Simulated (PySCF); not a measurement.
NQR parameters of [PdMe(CO)3]- ([CH3][Pd-](<-[C-]#[O+])(<-[C-]#[O+])<-[C-]#[O+], [C₄H₃O₃Pd]-)

Geometry (Å), atoms numbered from 1 in this order:
```xyz
11

Pd    0.0617    0.0326   -0.8309
C    -0.0402   -0.0479    1.3771
H    -1.0781   -0.2056    1.7151
H     0.3249    0.8921    1.8229
H     0.5749   -0.8746    1.7697
C     1.9943   -0.0083   -0.9871
O     3.1335   -0.0663   -0.8016
C    -0.9021    1.7017   -1.0526
O    -1.4979    2.6790   -0.8944
C    -0.9315   -1.6092   -1.1190
O    -1.5414   -2.5789   -0.9686
```

Total charge -1.

Level of theory for the field gradients with picture change: PBE0/pcSseg-1 (x2c-TZVPall-2c with s functions decontracted on Pd), two-component X2C with spin–orbit coupling (screened-nuclear two-electron part), isolated molecule, finite nuclei, structure from PBE0-D3(BJ)/def2-SVP (PySCF integrals, density fitting).

Quadrupole moments (barn): 105Pd 0.66, 17O -0.02558. Density functionals give field gradients at transition metals only roughly, most of all for d10 centres.

Question: Give Vzz, the asymmetry η and eQq/h.

Answer: 
```csv
nucleus,atoms,Vzz (au),η,eQq/h (MHz)
105Pd,Pd1,-0.580,0.12,-90.0
17O,O7/O9/O11,0.189,0.66,-1.14
```

Question: What do the heavy atoms' gradients become without picture change?

Answer: 
```tsv
atoms	with picture change	without
Pd1	-0.580	-0.518
```

Vzz in au. Without picture change the untransformed operator acts on decoupled orbitals, whose amplitude near the nucleus is too large, though p and d parts of opposite sign can make the total fall.

Cost: the PySCF run behind this (11 atoms in its input) took 3.9 min of wall time on one thread of Intel Xeon Platinum 8488C, with a peak memory of 1.5 GiB. The host was shared with other jobs, which can slow a run.
